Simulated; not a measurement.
CH3NSi2, SMILES `[C-]#[N+][Si][SiH3]` (charge 0, multiplicity 3).

Cartesian coordinates (Å):
```xyz
7

C      3.2141     0.4944    -0.1394
N      2.2075    -0.1167    -0.0857
Si     0.7976    -1.1080    -0.0041
Si    -1.2383     0.0279     0.0512
H     -1.3002     0.9111     1.2439
H     -1.4149     0.8298    -1.1868
H     -2.2658    -1.0384     0.1347
```
Charge 0, spin multiplicity 3.

Question: Give the CASSCF energy and the corrected energy for frozen-core SC-NEVPT2@CASSCF(2e,2o)/cc-pVTZ // PBE0-D3(BJ)/def2-TZVP.

Answer: 
| Item | Value |
|---|---|
| CASSCF energy | -671.9157 Ha |
| corrected energy | -672.4350 Ha |

A triplet in (2e,2o) is a single configuration, so both active orbitals are singly occupied and the CASSCF energy equals the ROHF energy.
